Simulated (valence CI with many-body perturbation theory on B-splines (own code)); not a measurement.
The numbers below are computed, except where a source is named.
**From CI to CI+MBPT in Fr⁸²⁺**

Level of theory: valence CI with perturbative core correlation (CI+MBPT): three valence electrons over a frozen Dirac-Fock core [He], radial functions for each j: 11 s, 11 p, 9 d, 7 f, 5 g, 2 h, 1 i, with the one-electron correlation potential Σ1, the two-electron term Σ2, the three-electron term Σ3, Breit, model QED; selected CI, second order for the rest (own B-spline code, finite nucleus).

The last digits are not significant, and no measured levels were compared; by estimate large intervals hold to a few tenths of a per cent, small ones and those within an open d or f shell to about a per cent.

Each rung adds one term. CI alone is the Dirac-Coulomb CI over the frozen core; QED comes last and gives the full result, which names the levels. Energies are above (2s^2 2p1/2) J=1/2 on the same rung, in × 10³ cm⁻¹.

Levels are named by their leading jj configuration (3d3/2^4 stands for four electrons in 3d with j = 3/2), which in mixed levels can hold well under half, so a name can repeat and another be missing. Letters in brackets count levels of one name in rising energy.

| Level | CI alone | Σ1 | Σ2 | Σ3 | Breit | QED | Full |
| --- | --- | --- | --- | --- | --- | --- | --- |
| (2s 2p1/2^2) J=1/2 | 2916.3 | -3.82 | -1.99 | -0.26 | +293.76 | -265.81 | 2938.2 |
| (2s^2 2p3/2) J=3/2 | 25433 | +2.95 | -0.27 | -0.25 | -316.46 | +15.57 | 25135 |
| (2s 2p1/2 2p3/2) J=3/2 [a] | 27524 | -0.82 | -0.88 | -0.11 | -53.59 | -245.90 | 27223 |
| (2s 2p1/2 2p3/2) J=5/2 | 28024 | -0.82 | -1.35 | -0.33 | -204.87 | -246.00 | 27570 |
| (2s 2p1/2 2p3/2) J=1/2 | 28633 | -0.82 | -3.25 | -0.67 | -45.70 | -246.74 | 28336 |
| (2s 2p1/2 2p3/2) J=3/2 [b] | 28716 | -0.82 | -2.59 | -0.72 | -123.81 | -246.61 | 28342 |
| (2p1/2^2 2p3/2) J=3/2 | 31677 | -4.57 | -4.99 | -0.80 | +194.27 | -507.32 | 31354 |
| (2s 2p3/2^2) J=5/2 | 53181 | +2.20 | -0.93 | -0.41 | -453.96 | -226.22 | 52502 |
| (2s 2p3/2^2) J=1/2 | 54143 | +2.21 | -1.22 | -0.79 | -305.13 | -226.78 | 53611 |
| (2s 2p3/2^2) J=3/2 | 54240 | +2.20 | -2.91 | -0.76 | -396.38 | -227.08 | 53616 |
| (2p1/2 2p3/2^2) J=3/2 | 56606 | -1.64 | -4.15 | -0.76 | -133.11 | -493.32 | 55973 |
| (2p1/2 2p3/2^2) J=5/2 | 56918 | -1.63 | -3.76 | -0.76 | -271.77 | -493.29 | 56147 |
| (2p1/2 2p3/2^2) J=1/2 | 57339 | -1.63 | -3.45 | -0.77 | -89.63 | -493.42 | 56750 |
| (2p3/2^3) J=3/2 | 82467 | +1.39 | -2.96 | -0.76 | -445.87 | -474.39 | 81544 |
| (2s^2 3s) J=1/2 | 126848 | +5.05 | -0.63 | -0.76 | -410.45 | +52.92 | 126494 |
| (2s^2 3p1/2) J=1/2 | 127802 | +4.13 | -0.74 | -0.76 | -337.04 | -28.31 | 127439 |
| (2s 2p1/2 3s) J=1/2 [a] | 128839 | +1.31 | -0.58 | -0.76 | -165.41 | -206.51 | 128467 |
| (2s 2p1/2 3s) J=3/2 | 129179 | +1.28 | -1.54 | -0.76 | -242.25 | -207.80 | 128728 |
| (2s 2p1/2 3s) J=1/2 [b] | 129477 | +1.29 | -1.00 | -0.76 | -203.42 | -208.34 | 129065 |

The middle columns are the shifts that each term adds.

How does the ionisation energy move along the ladder, and which term matters most?

CI alone 27645, + Σ1 27646, + Σ2 27646, + Σ3 27646, + Breit 27586, + QED 27582 eV. The largest step is Breit, -60 eV. NIST lists 27590 ± 170 eV (theoretical).

The run behind this took 78 s on one thread of Intel Xeon 6975P-C (Granite Rapids). The host was shared, so the time is rough.
